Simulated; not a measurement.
Es+, 98 electrons, occupied as [Rn] 5f11 7s1. Calculated with a radial shooting solver on a logarithmic mesh with Libxc functionals: non-relativistic Kohn-Sham, LB94 model potential, spin-polarised, spherical densities, point nucleus; open shells are filled with parallel spins first (spin-orbit coupling, left out, can overturn this in heavy ions); relativity is left out, which matters for an element this heavy. Some entries of the table are withheld. Estimate them.

orbital,occ.,eigenvalue (hartree),<r^2> (bohr^2)
1s up,1,-4308.672,0.0003108
1s down,1,-4308.672,0.0003108
2s down,1,-759.3258,0.004744
2s up,1,-759.3251,0.004744
2p down,3,-736.8527,0.003474
2p up,3,-736.8522,0.003474
3s up,1,-196.4338,0.02824
3s down,1,-196.4236,0.02824
3p up,3,-185.1667,0.02565
3p down,3,-185.1582,0.02565
3d up,5,-164.0290,0.01926
3d down,5,-164.0244,0.01926
4s up,1,-51.78947,0.1238
4s down,1,-51.78537,0.1239
4p up,3,-46.42640,0.1233
4p down,3,-46.42169,0.1233
4d up,5,-36.37145,0.1199
4d down,5,-36.36484,0.1199
4f up,7,-22.32636,0.1076
4f down,7,-22.31575,0.1077
5s up,1,-11.48585,0.5053
5s down,1,-11.46167,0.5043
5p up,3,-9.31893,0.5448
5p down,3,-9.29231,0.5436
5d up,5,-5.47733,0.6586
5d down,5,-5.44522,0.6563
6s up,1,-1.88755,2.600
6s down,1,-1.84356,2.655
6p up,3,(1),3.320
6p down,3,(2),3.466
5f up,7,-0.97538,1.302
5f down,4,-0.93364,1.320
7s down,0,(3),16.57
7s up,1,(4),17.06

Answer. 
(1) 6p up eigenvalue (hartree): -1.29153
(2) 6p down eigenvalue (hartree): -1.25901
(3) 7s down eigenvalue (hartree): -0.47581
(4) 7s up eigenvalue (hartree): -0.42368

The calculation behind this took 0.38 s (wall time) on one thread (processor not recorded).
